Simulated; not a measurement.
Input:

Input:
```yaml
crystal:
  periodic: [false, false, false]
  atoms:
    - {symbol: Cu, position_ang: [0.00000000, 0.00000000, 0.00000000]}
    - {symbol: Br, position_ang: [0.00000000, 0.00000000, 2.22422770]}
    - {symbol: Br, position_ang: [-0.00000000, -0.00000000, -2.22422770]}
basis:
  gaussian:
    orbitals: def2-TZVPD
hamiltonian:
  xc: {name: BHLYP}
magnetization: {spin_polarized: true, initial_magnetization: 1}
output: {forces: true}
```

Task: What final total energy does it print?

Result: -6788.83011 Eh (BHLYP/def2-TZVPD). The basis has 162 functions.

The spin state was set by rule; other spins were not relaxed.
